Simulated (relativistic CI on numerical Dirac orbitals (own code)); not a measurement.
Level scheme of Fl79+

These numbers are calculated, not measured: Dirac-Coulomb-Breit CI, separate exchange-only KLI orbitals for each configuration, QED by a radiative potential, unscaled Slater integrals (own radial code, finite nucleus).

Configuration list (outside the closed core [Ar] 3d10): 4s²4p⁵, 4s²4p⁴4d, 4s4p⁶, 4s²4p⁴4f, 4s4p⁵4d, 4s4p⁵4f, 4s²4p³4d4f, 4s4p⁴4d², 4p⁶4d, 4p⁶4f, 4s²4p⁴5s, 4s4p⁴4f², 4s²4p³4f5s, 4s²4p⁴5p, 4p⁵4d4f, 4s4p⁴4d5s, 4p⁶5s, 4s²4p⁴5d, 4s4p⁵5s, 4s²4p⁴5f, 4s²4p⁴5g, 4s4p⁵5p, 4s²4p⁴6s, 4p⁵4f5s, 4s4p⁵5d, 4s²4p⁴6p, 4s4p⁴5s², 4s²4p³4d², 4s²4p²4d³, 4s²4p²4d²4f, 4s4p³4d³, 4s4p³4d²4f, 4s²4p²4d²5s, 4p⁵4d², 4p⁴4d³, 4p⁴4d²4f, 4p⁴4d²5s, 4s²4p³5s², 4s²4p²4d5s², 4s²4p²4f5s², 4s4p³4d5s², 4s4p³4f5s², 4p⁵4d5s, 4p⁴4d4f5s, 4p⁴4d5s². Double excitations out of closed p, d and f shells are left out; levels of such configurations are missing from the list, as are those of other unlisted configurations, and high levels can miss mixing partners. These lack a partner that the ground configuration has and come out too high: 4s²4p⁴5p, 4s²4p⁴5d, 4s4p⁵5s, 4s²4p⁴5f, 4s²4p⁴5g.

The lowest level is 4s²4p⁵ ²P°3/2, with 100 % of that term; Hund's rules for 4s²4p⁵ give ²P° with J = 3/2, in agreement.

| No. | Configuration | Term | J | E (eV) | % | Landé g | jj configuration (%) |
| --- | --- | --- | --- | --- | --- | --- | --- |
| 1 | 4s²4p⁵ | ²P° | 3/2 | 0.000 | 100 | 1.318 | 4p3/2^3 (100) |
| 2 | 4s²4p⁴4d | ²D | 3/2 | 301.747 | 34 | 1.176 | 4p3/2^2 4d3/2 (100) |
| 3 | 4s²4p⁴4d | ⁴D | 5/2 | 308.687 | 32 | 1.142 | 4p3/2^2 4d3/2 (99) |
| 4 | 4s²4p⁴4d | ⁴P | 1/2 | 309.042 | 53 | 1.790 | 4p3/2^2 4d3/2 (99) |
| 5 | 4s²4p⁴4d | ²F | 7/2 | 310.288 | 38 | 1.093 | 4p3/2^2 4d3/2 (100) |
| 6 | 4s²4p⁴4d | ²D | 3/2 | 326.862 | 66 | 0.818 | 4p3/2^2 4d3/2 (99) |
| 7 | 4s²4p⁴4d | ²F | 7/2 | 484.848 | 49 | 1.241 | 4p3/2^2 4d5/2 (100) |
| 8 | 4s²4p⁴4d | ⁴F | 9/2 | 486.386 | 67 | 1.246 | 4p3/2^2 4d5/2 (100) |
| 9 | 4s²4p⁴4d | ²P | 1/2 | 495.735 | 63 | 1.082 | 4p3/2^2 4d5/2 (99) |
| 10 | 4s²4p⁴4d | ²D | 5/2 | 510.808 | 57 | 1.199 | 4p3/2^2 4d5/2 (100) |
| 11 | 4s²4p⁴4d | ²P | 3/2 | 521.427 | 45 | 1.204 | 4p3/2^2 4d5/2 (99) |
| 12 | 4s²4p⁴4d | ²D | 5/2 | 527.717 | 63 | 1.199 | 4p3/2^2 4d5/2 (99) |
| 13 | 4s²4p³4d² | ⁴F° | 3/2 | 615.774 | 27 | 0.895 | 4p3/2 4d3/2^2 (100) |
| 14 | 4s²4p³4d² | ²F° | 5/2 | 622.892 | 24 | 0.977 | 4p3/2 4d3/2^2 (99) |
| 15 | 4s²4p³4d² | ⁴D° | 1/2 | 623.020 | 48 | 0.229 | 4p3/2 4d3/2^2 (99) |
| 16 | 4s²4p³4d² | ²G° | 7/2 | 623.883 | 27 | 1.023 | 4p3/2 4d3/2^2 (99) |
| 17 | 4s²4p³4d² | ²P° | 3/2 | 642.207 | 24 | 1.329 | 4p3/2 4d3/2^2 (99) |
| 18 | 4s²4p³4d² | ⁴G° | 9/2 | 796.865 | 32 | 1.161 | 4p3/2 4d3/2 4d5/2 (99) |
| 19 | 4s²4p³4d² | ²F° | 7/2 | 799.981 | 22 | 1.189 | 4p3/2 4d3/2 4d5/2 (97) |
| 20 | 4s²4p³4d² | ⁴D° | 5/2 | 808.353 | 26 | 1.378 | 4p3/2 4d3/2 4d5/2 (98) |
| 21 | 4s²4p³4d² | ²F° | 5/2 | 809.359 | 24 | 1.092 | 4p3/2 4d3/2 4d5/2 (90) |
| 22 | 4s²4p³4d² | ⁴D° | 3/2 | 810.392 | 32 | 1.083 | 4p3/2 4d3/2 4d5/2 (94) |
| 23 | 4s²4p³4d² | ⁴P° | 1/2 | 810.561 | 38 | 1.535 | 4p3/2 4d3/2 4d5/2 (96) |
| 24 | 4s²4p³4d² | ²H° | 11/2 | 811.151 | 43 | 1.125 | 4p3/2 4d3/2 4d5/2 (99) |
| 25 | 4s²4p³4d² | ²F° | 7/2 | 813.291 | 28 | 1.080 | 4p3/2 4d3/2 4d5/2 (86) |
| 26 | 4s²4p³4d² | ²G° | 9/2 | 816.732 | 24 | 1.066 | 4p3/2 4d3/2 4d5/2 (61) |
| 27 | 4s²4p³4d² | ²G° | 7/2 | 824.308 | 18 | 1.111 | 4p3/2 4d3/2 4d5/2 (87) |
| 28 | 4s²4p³4d² | ²F° | 5/2 | 827.921 | 25 | 1.058 | 4p3/2 4d3/2 4d5/2 (90) |
| 29 | 4s²4p³4d² | ²P° | 3/2 | 832.461 | 20 | 1.322 | 4p3/2 4d3/2 4d5/2 (93) |
| 30 | 4s²4p³4d² | ²F° | 5/2 | 833.969 | 24 | 1.039 | 4p3/2 4d3/2 4d5/2 (81) |

Energies count from the lowest computed level; ° marks odd parity. Filled j subshells are mostly left out of the jj labels.

The mean weight of the leading LS term, summed over parents, in these 30 levels is 39 %, and that of the leading jj configuration (from the same eigenvectors) 95 %, so jj coupling describes them better and the LS labels are nominal.

At this charge energies of transitions that change n are usually good to better than 1 %, and those within a shell (Δn = 0) to a few per cent.

LS names give the leading component of a level, which can be under half, so a name can repeat, a term be missing and a line seem to break the LS rules.

The run behind this took 26 s of wall time on one thread of Intel Xeon Platinum 8259CL (Skylake/Cascade Lake). The host was shared, so the time is rough.
